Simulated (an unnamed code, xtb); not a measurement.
**Ranking isomers of C4H6BrF**

11 gas-phase structures of C4H6BrF, from a drawn sample of its isomers (lower ones may exist). Each was relaxed with GFN2-xTB; where two conformers were screened, the lower at r2SCAN-D4/def2-SVP is listed:

A. `C=C(Br)[C@H](C)F`, a singlet
B. `C/C(F)=C(/C)Br`, a singlet
C. `C/C=C(/Br)CF`, a singlet
D. `C/C(Br)=C\CF`, a singlet
E. `C/C(F)=C(\C)Br`, a singlet
F. `FC[C@@H]1C[C@@H]1Br`, a singlet
G. `C=C(F)CCBr`, a singlet
H. `FCC/C=C\Br`, a singlet
I. `FCC1(Br)CC1`, a singlet
J. `C/C=C(\Br)CF`, a singlet
K. `F[C@@H]1CC[C@H]1Br`, a singlet

Question: Which do you expect lowest at r2SCAN-D4/def2-SVP, and how would the others follow?

Answer: Calculated order at r2SCAN-D4/def2-SVP: B (0.000), E (0.085), G (0.191), A (0.234), J (0.265), K (0.316), D (0.370), C (0.403), H (0.414), I (0.508), F (0.645) eV. Less than 1 kcal/mol parts G and A; A and J; D and C; C and H, so the order within those pairs means little.

Energies above the lowest of each column, in eV; the last columns are at PBE-D3(BJ)/def2-SVP geometries and were run for some of them only (a dash: not run or not comparable):

```
structure  GFN2-xTB  HF/STO-3G  r2SCAN-D4/def2-SVP  PBE-D3(BJ)/def2-SVP  CCSD(T)/def2-SVP + ΔMP2/def2-TZVPP
        B     0.171      0.530               0.000                0.000                               0.000
        E     0.296      0.567               0.085                0.055                               0.047
        G     0.446      0.835               0.191                0.201                               0.071
        A     0.434      0.938               0.234                0.257                               0.078
        J     0.362      0.908               0.265                0.262                                   –
        K     0.000      0.000               0.316                0.229                               0.191
        D     0.415      1.001               0.370                    –                                   –
        C     0.450      1.036               0.403                    –                                   –
        H     0.491      0.992               0.414                    –                                   –
        I     0.395      0.930               0.508                    –                                   –
        F     0.404      0.955               0.645                    –                                   –
```

CCSD(T)/def2-SVP + ΔMP2/def2-TZVPP puts B lowest of those it was run on; GFN2-xTB picks K, HF/STO-3G picks K. Flexible structures stand in one conformer each, not always the lowest. Frequencies (GFN2-xTB) were run for A, B, E, G, K alone. ΔMP2 is the change of the MP2 energy from the smaller to the larger basis.

Over these structures GFN2-xTB departs from r2SCAN-D4/def2-SVP by 0.143 eV on average once a common shift is removed. The r2SCAN-D4/def2-SVP energy: about 1.5 s on a shared host (unnamed code).

Hardware for the timed runs behind this: 4 threads of Intel Xeon Platinum 8259CL (Skylake/Cascade Lake). The machines were shared with other jobs. The unnamed code was a development build.
